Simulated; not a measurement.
All-electron atom: As4+ in [Ar] 3d10 4s1.

Calculated with a radial shooting solver on a logarithmic mesh with Libxc functionals: scalar-relativistic Kohn-Sham, LDA (Slater exchange, VWN5 correlation), spin-polarised, spherical densities, finite nucleus; open shells are filled with parallel spins first; Fermi nuclear charge, rms radius 4.0968 fm.

Energy parts (Ry):
total: -4507.69930
kinetic: 4593.01410
electron-nucleus: -10764.14355
Hartree: 1821.83015
exchange-correlation: -158.40000

Orbitals (lengths in bohr, moments of r in powers of bohr; r(90%) holds 90 % of the orbital's charge):
orbital  occ.  eigenvalue (Ry)  r(90%)
1s up       1        -863.6342  0.0814
1s down     1        -863.6252  0.0814
2s up       1        -112.8250   0.314
2s down     1        -112.8201   0.314
2p up       3        -99.50458   0.290
2p down     3        -99.49932   0.290
3s up       1        -17.63726   0.895
3s down     1        -17.62610   0.894
3p up       3        -13.51325   0.947
3p down     3        -13.49995   0.945
3d up       5         -6.69512    1.12
3d down     5         -6.67345    1.11
4s up       1         -4.27641    2.42
4s down     0         -4.14386    2.43
4p up       0         -3.35540    2.74
4p down     0         -3.22589    2.78
4d up       0         -2.06184    3.65
4d down     0         -1.96733    3.78
5s up       0         -1.81552    4.89
5s down     0         -1.78190    4.96
4f up       0         -1.18413    5.29
4f down     0         -1.13957    5.54

The highest occupied level is 4s up at -58.184 eV. The electron density at the nucleus is 3.581e+04 e/bohr^3 (large components only). Spin moment in Bohr magnetons: 1. The density falls to 0.001 e/bohr^3 at r = 2.82 bohr.

Cost: the run behind this took 6.7 s of wall time on one thread (processor not recorded).
